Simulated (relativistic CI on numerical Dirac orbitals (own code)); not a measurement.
Radial Dirac CI calculation of Rg²⁺.

Command:

```sh
python run_levels.py task.json out
```

Input:

```
atom Rg  Z=111  charge=2  electrons=109
nucleus A=282  rms_radius_fm=7.8679
hamiltonian dirac-coulomb  breit=on  qed=on  c_scale=1
orbitals kli  potential=per-configuration
slater_scale 0.5
correlation none
mixing on
grid step=0.0125 r_max=107.9
scf mixing=0.4 start=green max_iterations=150 tolerance=2e-08 node_fill=0.05
configurations
  [Rn] 5f14 6d7 7s2
  [Rn] 5f14 6d8 7s
end
```

Output:

```
SCF 1: [Rn] 5f14 6d7 7s2
 iter      energy (Ha)   residual   last orbital (Ha)
    1    -46051.087356   3.32e+00     -2.03126
    2    -46110.680170   1.49e+00     -1.29060
    3    -46117.118865   5.40e-01     -1.12578
    4    -46117.856220   3.26e-01     -1.17507
    5    -46118.164582   4.08e-02     -1.20315
    6    -46118.185622   9.19e-03     -1.21639
    7    -46118.186347   2.00e-03     -1.21885
    8    -46118.186835   6.43e-04     -1.22018
    9    -46118.187061   2.89e-04     -1.22064
   10    -46118.187009   4.25e-06     -1.22058
   11    -46118.187008   6.85e-06     -1.22059
   12    -46118.187009   1.03e-07     -1.22059
   13    -46118.187009   7.61e-08     -1.22059
   14    -46118.187009   5.36e-09     -1.22059
SCF 2: [Rn] 5f14 6d8 7s
 iter      energy (Ha)   residual   last orbital (Ha)
    1    -46049.950833   3.33e+00     -2.03126
    2    -46110.741897   1.49e+00     -1.27566
    3    -46117.149517   5.43e-01     -1.10942
    4    -46118.102337   2.21e-01     -1.16267
    5    -46118.216079   3.67e-02     -1.15695
    6    -46118.234541   9.83e-03     -1.16701
    7    -46118.235534   2.76e-03     -1.16886
    8    -46118.236140   2.22e-04     -1.16997
    9    -46118.236249   2.39e-04     -1.17013
   10    -46118.236208   3.53e-06     -1.17008
   11    -46118.236208   3.33e-06     -1.17008
   12    -46118.236208   1.00e-07     -1.17008
   13    -46118.236208   7.13e-08     -1.17008
   14    -46118.236208   3.02e-09     -1.17008
orbital energies (Ha): 5f5/2 -3.5301  5f7/2 -3.3191  6s -5.6786  6p1/2 -4.3420  6p3/2 -2.8634  6d3/2 -1.3336  6d5/2 -1.2137  7s -1.2206
configuration averages (Ha): Dirac-Coulomb, Breit, QED
  6d7 7s2                     -46118.187009   76.620377   54.330801
  6d8 7s                      -46118.236208   76.618821   54.328049
levels: no., configuration, term, J, E (cm-1), weight
   1 6d8 7s                 4F   9/2              0.0  0.86
   2 6d7 7s2                2P   3/2           2560.8  0.28
   3 6d7 7s2                4F   9/2           3551.0  0.59
   4 6d8 7s                 2D   5/2           4604.5  0.41
   5 6d8 7s                 2F   7/2           5818.1  0.45
   6 6d7 7s2                2D   5/2          12089.3  0.40
   7 6d8 7s                 2D   3/2          12957.5  0.32
   8 6d8 7s                 4P   1/2          14136.3  0.47
   9 6d8 7s                 4F   5/2          21914.6  0.73
  10 6d8 7s                 4F   7/2          22012.7  0.48
  11 6d7 7s2                4F   7/2          23490.9  0.62
  12 6d7 7s2                2P   1/2          24230.4  0.38
  13 6d8 7s                 4P   3/2          24878.2  0.60
  14 6d7 7s2                4F   9/2          25638.8  0.30
lowest total energy -45987.393531 Ha
end: converged
```

Against the reference input this run has: nuclear radius 7.8679 fm, Slater scale 0.5. The reference run ends at -46037.750239 Ha with Breit and QED terms. With a changed speed of light or nuclear radius the levels are not those of the real ion, and the QED model is not rescaled.

With so few configurations and no correlation the model can put configurations in the wrong order. Terms and fine structure of an open d or f shell near neutrality can be off by tens of per cent either way.

Run time about 0.34 s of CPU on one thread of Neoverse-V2 (shared host).
